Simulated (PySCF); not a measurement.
Geometry:
```tsv
atom	x (Å)	y (Å)	z (Å)
In1	0.694	1.219	0.003
H2	2.388	0.982	0.051
H3	-0.349	2.574	-0.033
N4	-0.334	-0.550	-0.022
C5	-0.915	-1.599	-0.006
O6	-1.484	-2.626	0.007
```

- PBE0-D3(BJ)/def2-SVP geometry
- GIAO KT2/pcSseg-1 (def2-TZVP on In) shieldings
- program: PySCF
- one computed conformer, scalar relativity only through the core potential, rapidly exchanging positions averaged, no solvent

Shifts are taken against calculated references (same method and geometry level): 13C (σref 183.22) and 1H (σref 31.18) vs TMS; 15N (σref 264.30) against NH3; H2O for 17O (σref 330.66).

```csv
atoms,nucleus,count,δ (ppm)
C5,13C,1,?
O6,17O,1,138.4
N4,15N,1,79.3
H2/H3,1H,2,?
```

**Question.** Fill in the missing shifts.

**Answer.** 
- C5: 122.8 ppm, carbon bonded to N, O
- H2/H3: 6.11 ppm, hydrogen on a In bonded to N

In is described by an effective core potential, so it has no shielding of its own here; spin–orbit effects on the atoms bonded to it, which can be large, are absent, and the values of these neighbours are rough. Shifts are as computed, not scaled to solution data. Of 1211 compounds with measured shifts, 218 miss one by over three times the rms of a fit or turn the order of signals round; such compounds aren't used in these exercises. Experimental scales use liquid or dissolved standards, which lie at an offset from isolated NH3 (liquid NH3: subtract about 20 ppm) and H2O (liquid H2O: subtract about 36 ppm).

The KT2/pcSseg-1 In:def2-TZVP NMR shielding run behind this (6 atoms in its input) took 8.8 s of wall time on one thread (processor not recorded).
